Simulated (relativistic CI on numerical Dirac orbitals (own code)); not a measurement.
## Radial parameters of Db⁵³⁺

These numbers are calculated, not measured: Dirac-Coulomb-Breit CI, KLI orbitals optimised for each configuration, model QED, unscaled Slater integrals (own radial code, finite nucleus).

Slater integrals F^k, G^k are unscaled and averaged over j, outside the closed core [Ar] 3d10 4p6 4d10; ζ comes from projecting the Hamiltonian with its Breit term on Σ l·s of the shell.

- 4s²4f⁶: F^2(4f,4f) = 423220, F^4(4f,4f) = 277720, F^6(4f,4f) = 203720, ζ(4f) = 68603 cm⁻¹; <r>(4f) = 0.2517, <r^2>(4f) = 0.07188 (bohr units).
- 4s²4f⁵5s: F^2(4f,4f) = 425570, F^4(4f,4f) = 279350, F^6(4f,4f) = 204950, ζ(4f) = 69494, G^3(4f,5s) = 57267 cm⁻¹; <r>(4f) = 0.2505, <r^2>(4f) = 0.07119, <r>(5s) = 0.4417, <r^2>(5s) = 0.2183 (bohr units).
- 4s²4f⁵5p: F^2(4f,4f) = 425790, F^4(4f,4f) = 279510, F^6(4f,4f) = 205070, ζ(4f) = 69593, F^2(4f,5p) = 173650, G^2(4f,5p) = 48925, G^4(4f,5p) = 47701, ζ(5p) = 1.1744e+06 cm⁻¹; <r>(4f) = 0.2504, <r^2>(4f) = 0.07113, <r>(5p) = 0.4734, <r^2>(5p) = 0.2521 (bohr units).

Averages of the first 5 configurations, taken without configuration mixing, which lowers the lowest level and can move excited configurations by several eV; other configurations of the list can lie among them:

| Configuration | Parity | States | Average energy above the lowest level (eV) |
| --- | --- | --- | --- |
| 4s²4f⁶ | even | 3003 | 118.3 |
| 4s²4f⁵5s | odd | 4004 | 654.5 |
| 4s²4f⁵5p | even | 12012 | 899.9 |
| 4s4f⁷ | odd | 6864 | 1740.8 |
| 4s²4f⁵6s | odd | 4004 | 1572.4 |

The run behind this took 1.8 s of wall time on one thread (processor not recorded).
